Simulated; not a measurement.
Trial structure: [H7OSi2]+ (intended: SMILES [SiH3][OH+][SiH3]), torsions set: Si1-O2-Si3-H8 = -60 deg, H4-Si1-O2-Si3 = 120 deg.

```xyz
10

Si     1.5089     0.2863     0.6418
O     -0.0132     0.4377    -0.3149
Si    -1.5241    -0.5556    -0.3956
H      2.4516     0.1739    -0.4615
H      1.4693     1.5461     1.3615
H      1.2609    -0.9212     1.4116
H      0.0487     1.0936    -1.0197
H     -1.0100    -1.8479    -0.8208
H     -2.2279     0.2404    -1.3861
H     -1.9641    -0.4535     0.9840
```
Charge +1, spin multiplicity 1.

Question: Where does a relaxation with PBE/def2-TZVP, restricted take it?

Answer: After 13 energy evaluations the energy has fallen by 0.114 eV and the intended bonds are there. The end point (Cs): minimum. The set torsions now read -60, 120°.

Final geometry:
```xyz
10

Si     1.4983     0.2916     0.6031
O     -0.0006     0.4864    -0.3891
Si    -1.4866    -0.5523    -0.3884
H      2.5740     0.1179    -0.4002
H      1.5693     1.5392     1.3981
H      1.1273    -0.9277     1.3597
H     -0.0247     1.2446    -1.0067
H     -0.9740    -1.8857    -0.7788
H     -2.3107     0.1425    -1.4048
H     -1.9724    -0.4567     1.0074
```

Bonds are judged by distance (1.2 times the sum of covalent radii, 1.32 for bridging hydrogen, 1.5 where pieces are held stiffly; atoms across a flat four-ring of two O, N, S or halogen bridges, and doubly bridged s-block atoms, are not joined).
